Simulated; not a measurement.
Reactions of `C=CCCCCCCCC`.

Gas-phase electronic energies from the program, PBE0-D4/def2-TZVP geometries. CBS: MP2 limit from def2 TZ/QZ plus the TZ coupled-cluster correction, frozen cores. This one scheme is used for every species. Functionals use def2-TZVPP. B3LYP here is the variant with VWN-RPA as its local correlation; programs differ in this. One conformer a species, not always the lowest.

```csv
reaction,CCSD(T)/CBS(def2) (kJ/mol)
`C=CCCCCCCCC` + `C[SiH2]N` → `C=CN[SiH2]C` + `CCCCCCCC`,-5
`C=CCCCCCCCC` + `OC(F)(F)F` → `C=CCOC(F)(F)F` + `CCCCCCC`,28
`C=CCCCCCCCC` + H₂O → `C=CCO` + `CCCCCCC`,?
`C=CCCCCCCCC` + `CCC` → `CCCCCCCCCCC` + `C=C`,-1
`C=CCCCCCCCC` + NH₃ → `CCN` + `C=CCCCCCC`,25
`C=CCCCCCCCC` + NH₃ → `CCCCN` + `C=CCCCC`,25
`C=CCCCCCCCC` + `C#N` → `CCCCCCCC#N` + `C=CC`,-49
`C=CCCCCCCCC` + `CCCCS` → `CCCCCCCCCCS` + `C=CCC`,?
`C=CCCCCCCCC` + `O[SiH3]` → `CCCO[SiH3]` + `C=CCCCCC`,?
`C=CCCCCCCCC` + `CCCC#N` → `CCCCCCCCCC#N` + `C=CCC`,4
```

Problem. Fill in the missing values. (Estimate.)

Solution. The program gave: `C=CCCCCCCCC` + H₂O → `C=CCO` + `CCCCCCC`: +37.6 kJ/mol; `C=CCCCCCCCC` + `CCCCS` → `CCCCCCCCCCS` + `C=CCC`: -9.1 kJ/mol; `C=CCCCCCCCC` + `O[SiH3]` → `CCCO[SiH3]` + `C=CCCCCC`: +29.4 kJ/mol.

Largest T1 diagnostic: 0.014, for `C#N`.

Wall-clock times of runs on species here: PBE0-D4/def2-TZVP vibrational analysis (14 runs), 0.8 s to 4.7 min each. They ran on 2 to 4 threads of AMD EPYC 7R13 or Arm Neoverse V1 (where recorded). Some shared hosts; development build.
